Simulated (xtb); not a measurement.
xtb input (GFN2-xTB):

```bash
xtb mol.xyz --gfn 2 --ohess tight --chrg 0 --uhf 0
```
mol.xyz:
```
8

F     -1.79570921     0.25357490    -0.86894931
C     -0.91045648    -0.07754318     0.09158276
F     -1.57775812    -0.45036315     1.17618486
C      0.40031464     0.70387029     0.20699845
C      1.07927914    -0.42127307    -0.23672866
O      0.03835573    -1.09680092    -0.43027804
H      0.67194104     1.69763834     0.57042610
H      2.07830311    -0.57359795    -0.48359667
```

Output:

```
           -------------------------------------------------
          |                Calculation Setup                |
           -------------------------------------------------

           -------------------------------------------------
          |                 G F N 2 - x T B                 |
           -------------------------------------------------

        Reference                      10.1021/acs.jctc.8b01176
      * Hamiltonian:
        H0-scaling (s, p, d)           1.850000    2.230000    2.230000
        zeta-weighting                 0.500000
      * Dispersion:
        s8                             2.700000
        a1                             0.520000
        a2                             5.000000
        s9                             5.000000
      * Repulsion:
        kExp                           1.500000    1.000000
        rExp                           1.000000
      * Coulomb:
        alpha                          2.000000
        third order                    shell-resolved
        anisotropic                    true
        a3                             3.000000
        a5                             4.000000
        cn-shift                       1.200000
        cn-exp                         4.000000
        max-rad                        5.000000

          ...................................................
          :                      SETUP                      :
          :.................................................:
          :  # basis functions                  26          :
          :  # atomic orbitals                  26          :
          :  # shells                           14          :
          :  # electrons                        34          :
          :  max. iterations                   250          :
          :  Hamiltonian                  GFN2-xTB          :
          :  restarted?                      false          :
          :  GBSA solvation                  false          :
          :  PC potential                    false          :
          :  electronic temp.          300.0000000     K    :
          :  accuracy                    1.0000000          :
          :  -> integral cutoff          0.2500000E+02      :
          :  -> integral neglect         0.1000000E-07      :
          :  -> SCF convergence          0.1000000E-05 Eh   :
          :  -> wf. convergence          0.1000000E-03 e    :
          :  Broyden damping             0.4000000          :
          :  net charge                          0          :
          :  unpaired electrons                  0          :
          ...................................................

 iter      E             dE          RMSdq      gap      omega  full diag
   1    -20.9443810 -0.209444E+02  0.547E+00    4.46       0.0  T
   2    -20.9680004 -0.236194E-01  0.405E+00    3.82       1.0  T
   3    -21.0050479 -0.370475E-01  0.234E+00    4.20       1.0  T
   4    -21.0153930 -0.103450E-01  0.845E-01    3.94       1.0  T
   5    -21.0182380 -0.284498E-02  0.113E-01    4.01       1.0  T
   6    -21.0182502 -0.122721E-04  0.526E-02    4.01       1.0  T
[...]
It seems to be the Cs point group
rotational constants/cm⁻¹ :        0.2178655E+00   0.1237639E+00   0.1154030E+00

 * 8 selected distances

     #   Z          #   Z                                           value/Å
     1   9 F        2   6 C                                       1.3361559
     2   6 C        3   9 F                                       1.3356760
     2   6 C        4   6 C                                       1.5132251 (max)
     4   6 C        5   6 C                                       1.3328467
     2   6 C        6   8 O                                       1.4193465
     5   6 C        6   8 O                                       1.3905616
     4   6 C        7   1 H                                       1.0654399 (min)
     5   6 C        8   1 H                                       1.0713683

 * 4 distinct bonds (by element types)

   Z      Z             #   av. dist./Å        max./Å        min./Å
   1 H    6 C           2     1.0684041     1.0713683     1.0654399
   6 C    6 C           2     1.4230359     1.5132251     1.3328467
   6 C    8 O           2     1.4049541     1.4193465     1.3905616
   6 C    9 F           2     1.3359159     1.3361559     1.3356760

           -------------------------------------------------
          |               Frequency Printout                |
           -------------------------------------------------
 projected vibrational frequencies (cm⁻¹)
eigval :       -0.00    -0.00     0.00     0.00     0.00     0.00
eigval :      198.29   333.03   430.48   490.56   604.82   704.86
eigval :      710.22   848.79   935.41   963.74  1025.84  1049.33
eigval :     1103.61  1211.96  1268.39  1632.87  3166.43  3228.57
 reduced masses (amu)
   1: 15.31   2: 16.60   3: 13.41   4: 16.53   5: 16.25   6: 13.78   7: 13.24   8: 14.17
   9: 17.32  10: 13.66  11: 14.64  12:  4.21  13: 16.75  14:  3.86  15: 11.72  16:  7.88
  17:  5.87  18:  8.80  19: 13.66  20: 11.01  21: 12.34  22: 11.17  23:  1.92  24:  2.03
 IR intensities (km·mol⁻¹)
   1:  1.27   2:  1.76   3:  0.90   4:  0.49   5:  0.95   6:  1.88   7:  1.71   8:  3.00
   9: 17.13  10: 11.47  11: 13.33  12: 20.55  13:  3.23  14: 10.74  15: 68.55  16: 21.17
  17: 18.76  18: 83.56  19:374.19  20:125.00  21:221.77  22: 32.91  23:  2.74  24:  0.90
 Raman intensities (Ä⁴*amu⁻¹)
   1:  0.00   2:  0.00   3:  0.00   4:  0.00   5:  0.00   6:  0.00   7:  0.00   8:  0.00
   9:  0.00  10:  0.00  11:  0.00  12:  0.00  13:  0.00  14:  0.00  15:  0.00  16:  0.00
  17:  0.00  18:  0.00  19:  0.00  20:  0.00  21:  0.00  22:  0.00  23:  0.00  24:  0.00
 output can be read by thermo (or use thermo option).
 writing <g98.out> molden fake output.
 recommended (thermochemical) frequency scaling factor: 1.0
           -------------------------------------------------
          |             Thermodynamic Functions             |
           -------------------------------------------------

cs  symmetry found (for desy threshold:  0.10E+00) used in thermo

          ...................................................
          :                      SETUP                      :
          :.................................................:
          :  # frequencies                          18      :
          :  # imaginary freq.                       0      :
          :  linear?                             false      :
          :  only rotor calc.                    false      :
          :  symmetry                               cs      :
          :  rotational number                       1      :
          :  scaling factor                  1.0000000      :
          :  rotor cutoff                   50.0000000 cm⁻¹ :
          :  imag. cutoff                  -20.0000000 cm⁻¹ :
          :.................................................:

    mode    ω/cm⁻¹     T·S(HO)/kcal·mol⁻¹    T·S(FR)/kcal·mol⁻¹   T·S(vib)
   ------------------------------------------------------------------------
       1    198.29    -0.64070 ( 99.60%)    -0.64821 (  0.40%)    -0.64073
   ------------------------------------------------------------------------
Note: The following floating-point exceptions are signalling: IEEE_DENORMAL
normal termination of xtb

   temp. (K)  partition function   enthalpy   heat capacity  entropy
                                   cal/mol     cal/K/mol   cal/K/mol   J/K/mol
 298.15  VIB   3.08                 1322.473     11.581      6.670
         ROT  0.948E+05              888.752      2.981     25.754
         INT  0.292E+06             2211.225     14.562     32.424
         TR   0.854E+27             1481.254      4.968     39.453
         TOT                        3692.4790    19.5305    71.8769   300.7330

       T/K    H(0)-H(T)+PV         H(T)/Eh          T*S/Eh         G(T)/Eh
   ------------------------------------------------------------------------
    298.15    0.588434E-02    0.512362E-01    0.341510E-01    0.170852E-01
   ------------------------------------------------------------------------

         :::::::::::::::::::::::::::::::::::::::::::::::::::::
         ::                  THERMODYNAMIC                  ::
         :::::::::::::::::::::::::::::::::::::::::::::::::::::
         :: total free energy         -20.891520502190 Eh   ::
         ::.................................................::
         :: total energy              -20.908605702613 Eh   ::
         :: zero point energy           0.045351904509 Eh   ::
         :: G(RRHO) w/o ZPVE           -0.028266704086 Eh   ::
         :: G(RRHO) contrib.            0.017085200423 Eh   ::
         :::::::::::::::::::::::::::::::::::::::::::::::::::::

optimized geometry written to: xtbopt.xyz

           -------------------------------------------------
          | TOTAL ENERGY              -20.908605702613 Eh   |
          | TOTAL ENTHALPY            -20.857369458255 Eh   |
          | TOTAL FREE ENERGY         -20.891520502190 Eh   |
          | GRADIENT NORM               0.000315588477 Eh/α |
          | HOMO-LUMO GAP               4.627054842436 eV   |
           -------------------------------------------------

------------------------------------------------------------------------
------------------------------------------------------------------------
 total:
 SCF:
 ANC optimizer:
 analytical hessian:
```
